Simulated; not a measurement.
`F[CH2][Zn][F]` + NH₃ → `[NH2][Zn][CH2]F` + H–F at 500 K and 1 bar (ligand exchange at a Zn–F bond).

Computed with an electronic-structure code on PBE0-D4/def2-TZVP structures; ΔE is electronic, products minus reactants. CCSD(T)/CBS adds triple-zeta CCSD(T) − MP2 to the extrapolated MP2 energy (def2 sets, frozen cores). This one scheme is used for every species. Scalar relativity is left out up to krypton. Each species was taken in one conformer, which may not be the lowest.

```tsv
species	CCSD(T)/CBS energy (Eh)	H − E (kJ/mol)	S (J/(mol·K))
`F[CH2][Zn][F]`	-2017.23103	114.0	353.7
NH₃	-56.50880	108.2	211.8
`[NH2][Zn][CH2]F`	-1973.31959	180.6	389.2
H–F	-100.39570	39.4	188.7
```

H − E and S are ideal-gas, rigid-rotor, harmonic terms from PBE0-D4/def2-TZVP, for one conformer and one mirror image of each species. 1 Eh = 2625.50 kJ/mol, R = 8.31446 J/(mol·K).

Question: By hand: ΔE, ΔH, ΔS and ΔG.

Answer: ΔE = (-1973.31959) + (-100.39570) − (-2017.23103) − (-56.50880) = 0.02454 Eh = 64.4 kJ/mol. Δ(H − E) = 180.6 + 39.4 − 114.0 − 108.2 = -2.2, so ΔH = 62.2 kJ/mol. ΔS = 389.2 + 188.7 − 353.7 − 211.8 = 12.4 J/(mol·K). ΔG = 62.2 − 500 × (12.4)/1000 = 56.0 kJ/mol.

Question: By hand: the equilibrium constant, and the temperature at which ΔG would vanish if ΔH and ΔS stayed fixed.

Answer: log₁₀ K = −ΔG/(RT ln 10) = -5.9. ΔG = 0 at ΔH/ΔS = 5016 K, far beyond where these terms or the molecules hold.

The number of gas molecules stays the same, so ΔS is small and ΔH decides. A doubt of 5 kJ/mol in ΔE shifts log₁₀ K by 0.5 here. Other conformers and mirror images would add mixing entropy, several J/(mol·K) or more a flexible species. These are equilibria of isolated gas molecules and say nothing of rates. Largest T1 diagnostic: 0.016 (customary marks: 0.02 for closed shells, 0.045 for open ones).

Wall-clock times of runs on species here (2 to 8 atoms): PBE0-D4/def2-TZVP relaxation (4 runs), 0.76 s to 2.4 min each; PBE0-D4/def2-TZVP vibrational analysis (4 runs), 1.2 s to 2 min each. They ran on 2 threads of various AMD EPYC and Arm Neoverse processors (where recorded). Some hosts were shared with other jobs. The program was a development build.
